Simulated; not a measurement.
Reactions of C3H3Cl (`C#CCCl`).

Gas-phase electronic energies from the program, PBE0-D4/def2-TZVP geometries. CBS: MP2 limit from def2 TZ/QZ plus the TZ coupled-cluster correction, frozen cores. This one scheme is used for every species. DFT in def2-TZVPP. Each species was taken in one conformer, which may not be the lowest.

```csv
reaction,CCSD/CBS(def2) (kcal/mol),ωB97X-V (kcal/mol)
`C#CCCl` + `C=CC(=O)O` → `C#CCOC(=O)C=C` + HCl,3.3,2.6
`C#CCCl` + CH₃OH → `C#CCOC` + HCl,1.8,1.0
`C#CCCl` + NH₃ → `C#CN` + `CCl`,7.2,4.9
`C#CCCl` + `FC[SiH2]F` → `FC[SiH](F)CCl` + `C#C`,-8.0,-7.5
`C#CCCl` + H–F → `FCCl` + `C#C`,13.2,10.5
`C#CCCl` + `Cl[SiH](Cl)Cl` → `C#C[Si](Cl)(Cl)Cl` + `CCl`,-15.6,-14.6
```

Give the CCSD(T)/CBS values in the same order. (Estimate.)

The calculation gave: 3.0, 1.9, 7.6, -8.2, 13.5, -15.9 kcal/mol.

Largest T1 diagnostic: 0.015, for `C=CC(=O)O`.

Wall times of runs on species here: PBE0-D4/def2-TZVP vibrational analysis (15 runs), 1.2 s to 2.6 min each. They ran on 2 to 4 threads of various AMD EPYC, Arm Neoverse and Intel Xeon processors (where recorded). Some shared hosts; development build.
